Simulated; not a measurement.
Reactions of C$_{2}$H$_{7}$FSSn, SMILES `C[S][SnH]([CH3])[F]`.

Gas-phase electronic energies from the program, PBE0-D4/def2-TZVP geometries. CCSD(T)/CBS is the MP2 limit (def2-TZVPP, def2-QZVPP) plus CCSD(T) − MP2 in def2-TZVPP, frozen cores. This one scheme is used for every species. DFT in def2-TZVPP. Elements past krypton have def2 core potentials. For Br, Sn outer-core shells are correlated without core-valence functions, which leaves a few kJ/mol of doubt a bond. Scalar relativity is left out up to krypton. Each species was taken in one conformer, which may not be the lowest.

```
                                                                   reaction  CCSD/CBS(def2) (eV)  LDA (SPW92) (eV)  revPBE-D4 (eV)  PBE-D4 (eV)
                             `C[S][SnH]([CH3])[F]` → `[CH3][Sn][F]` + CH₃SH                 0.88              1.03            0.72         0.79
                `C[S][SnH]([CH3])[F]` + H₂O → `[CH3][SnH]([OH])[F]` + CH₃SH                 0.38              0.40            0.42         0.41
`C[S][SnH]([CH3])[F]` + `CC(C)(C)N` → `[CH3][SnH]([F])[NH]C(C)(C)C` + CH₃SH                 0.64              0.69            0.69         0.72
                    `C[S][SnH]([CH3])[F]` + H–F → `C[S][SnH]([F])[F]` + CH₄                -0.71             -0.71           -0.78        -0.79
                `C[S][SnH]([CH3])[F]` + HBr → `[CH3][SnH]([F])[Br]` + CH₃SH                -0.51             -0.42           -0.42        -0.44
```

**Question.** Give the CCSD(T)/CBS values in the same order. (Estimate.)

**Answer.** Computed: 0.94, 0.40, 0.62, -0.70, -0.48 eV.

Largest T1 diagnostic: 0.015, for `[CH3][Sn][F]`.

Wall-clock times of runs on species here (2 to 22 atoms): revPBE-D4/def2-TZVPP single point (12 runs), 0.15 to 6.5 s each on 2 to 6 threads, plus one NVIDIA H100 GPU for 2 of the runs; PBE0-D4/def2-TZVP vibrational analysis (11 runs), 0.8 s to 5.1 min each on 2 to 4 threads, plus one NVIDIA H100 GPU for 2 of the runs. They ran on AMD EPYC 7R13 or Intel Xeon 6975P-C (where recorded). Some hosts and some GPUs were shared, so the times are rough. The program was a development build.
